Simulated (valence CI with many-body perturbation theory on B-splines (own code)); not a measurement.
Cf XCIII: electric-dipole lines

Calculated by relativistic CI+MBPT: four valence electrons over a frozen Dirac-Fock core [He], a basis of 11 s, 11 p, 9 d, 7 f, 5 g, 2 h, 1 i functions for each j, with the one-electron correlation potential Σ1 (screened to all orders), the two-electron term Σ2, the three-electron term Σ3, Breit, model QED; selected single and double excitations, second order for the rest (own B-spline code, finite nucleus).

No measured spectrum was set against this ion. As an estimate, large intervals hold to a few tenths of a per cent, small ones and those within an open d or f shell to about a per cent. Among the levels kept, up to 340 cm⁻¹ of a level comes from second order outside the variational space, and about a tenth of that is noise between levels of different J, which matters for small intervals.

Lines 151 to 174 of 174 in falling wavelength, among levels below 230430 × 10³ cm⁻¹, chosen from the strongest by gf and those to the six lowest levels. Wavelengths and rates use the calculated energies. Electric multipoles are in the length gauge, E1 and E2 with the static RPA response of the core. Weak lines are less certain than strong ones. Lines between different terms over intervals too small for the method are left out, as are lines whose strength nearly cancels. The highest levels of a list are the least certain.

Levels are named by their leading jj configuration (3d3/2^4 stands for four electrons in 3d with j = 3/2), which in mixed levels can hold well under half, so a name can repeat and another be missing. Letters in brackets count levels of one name in rising energy.

```
λ vac (Å)                           Upper                   Lower   A (s⁻¹)  S (a.u.) with core polarisation  S without
   0.5729  (2s 2p1/2 2p3/2 3p1/2) J=1 [b]  (2s^2 2p1/2 2p3/2) J=1  1.12e+15                         3.13e-04   3.13e-04
   0.5729  (2s 2p1/2 2p3/2 3p1/2) J=2 [c]  (2s^2 2p1/2 2p3/2) J=1  3.28e+14                         1.52e-04   1.52e-04
   0.5729      (2s 2p1/2 2p3/2 3p1/2) J=0  (2s^2 2p1/2 2p3/2) J=1  1.86e+15                         1.72e-04   1.72e-04
   0.5710  (2s 2p1/2 2p3/2 3p1/2) J=1 [c]  (2s^2 2p1/2 2p3/2) J=2  1.05e+15                         2.90e-04   2.90e-04
   0.5706  (2s 2p1/2 2p3/2 3p1/2) J=1 [c]  (2s^2 2p1/2 2p3/2) J=1  2.02e+14                         5.57e-05   5.57e-05
   0.5596          (2s^2 2p3/2 3p3/2) J=1  (2s 2p1/2^2 2p3/2) J=1  1.06e+13                         2.75e-06   2.75e-06
   0.5584          (2s^2 2p3/2 3p3/2) J=2  (2s 2p1/2^2 2p3/2) J=1  6.73e+12                         2.89e-06   2.89e-06
   0.5563          (2s^2 2p3/2 3p3/2) J=3  (2s 2p1/2^2 2p3/2) J=2  1.21e+13                         7.17e-06   7.17e-06
   0.5540             (2s 2p1/2^2 4s) J=1  (2s 2p1/2^2 2p3/2) J=1  7.57e+13                         1.91e-05   1.90e-05
   0.5536             (2s 2p1/2^2 4s) J=0  (2s 2p1/2^2 2p3/2) J=1  3.66e+14                         3.07e-05   3.06e-05
   0.5508             (2s 2p1/2^2 4s) J=1  (2s 2p1/2^2 2p3/2) J=2  3.39e+14                         8.38e-05   8.37e-05
   0.5503             (2s^2 2p1/2 4s) J=1  (2s^2 2p1/2 2p3/2) J=2  2.97e+14                         7.34e-05   7.33e-05
   0.5500             (2s^2 2p1/2 4s) J=0  (2s^2 2p1/2 2p3/2) J=1  3.73e+14                         3.06e-05   3.06e-05
   0.5499             (2s^2 2p1/2 4s) J=1  (2s^2 2p1/2 2p3/2) J=1  6.35e+13                         1.56e-05   1.56e-05
   0.5435          (2s^2 2p1/2 3d3/2) J=1      (2s^2 2p1/2^2) J=0  6.92e+15                         1.65e-03   1.65e-03
   0.5416          (2s^2 2p3/2 3d3/2) J=2  (2s^2 2p1/2 2p3/2) J=2  2.65e+15                         1.04e-03   1.04e-03
   0.5414          (2s^2 2p3/2 3d3/2) J=3  (2s^2 2p1/2 2p3/2) J=2  5.07e+15                         2.78e-03   2.78e-03
   0.5412          (2s^2 2p3/2 3d3/2) J=2  (2s^2 2p1/2 2p3/2) J=1  2.59e+15                         1.01e-03   1.01e-03
   0.5412          (2s^2 2p3/2 3d3/2) J=1  (2s^2 2p1/2 2p3/2) J=2  8.81e+14                         2.07e-04   2.07e-04
   0.5408          (2s^2 2p3/2 3d3/2) J=1  (2s^2 2p1/2 2p3/2) J=1  4.38e+15                         1.03e-03   1.03e-03
   0.5406          (2s^2 2p3/2 3d3/2) J=0  (2s^2 2p1/2 2p3/2) J=1  5.25e+15                         4.09e-04   4.09e-04
   0.5351          (2s 2p1/2^2 3p3/2) J=1      (2s^2 2p1/2^2) J=0  1.26e+15                         2.86e-04   2.86e-04
   0.4424             (2s^2 2p1/2 4s) J=1      (2s^2 2p1/2^2) J=0  7.19e+13                         9.22e-06   9.19e-06
   0.4344          (2s 2p1/2^2 4p1/2) J=1      (2s^2 2p1/2^2) J=0  7.84e+14                         9.51e-05   9.51e-05
```

The run behind this took 3.3 min of wall time on one thread of Arm Neoverse V1. The host was shared, so the time is rough.
